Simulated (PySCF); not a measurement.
Ga2(mu-F)2(F)4 (F6Ga2), SMILES [F][Ga]([F])[F].[F][Ga]([F])[F] (of the two monomers; the molecule is their bridged dimer), neutral, multiplicity 1. Atoms are numbered in the order given.

```xyz
8

Ga     0.0000     0.0000     1.4740
Ga     0.0000     0.0000    -1.4740
F     -1.2246     0.0000     0.0000
F      0.0000     1.5481     2.2489
F      0.0000    -1.5481     2.2489
F      1.2246     0.0000     0.0000
F      0.0000     1.5481    -2.2489
F      0.0000    -1.5481    -2.2489
```
Charge 0, spin multiplicity 1.

Geometry optimised at B3LYP-D3(BJ)/def2-SVP. The isomer is the one that the SMILES or the coordinates give; other isomers of the formula were not compared.

Level of theory: B3LYP/def2-TZVP in PySCF.

ESP charges are fitted to the potential on shells at 1.4 to 2.0 van der Waals radii. Atomic charges (e):

```tsv
atom	IAO	Mulliken	ESP fit	meta-Löwdin
Ga1	1.46	0.98	1.19	1.38
Ga2	1.46	0.98	1.19	1.38
F3	-0.46	-0.32	-0.37	-0.44
F4	-0.50	-0.33	-0.41	-0.47
F5	-0.50	-0.33	-0.41	-0.47
F6	-0.46	-0.32	-0.37	-0.44
F7	-0.50	-0.33	-0.41	-0.47
F8	-0.50	-0.33	-0.41	-0.47
```
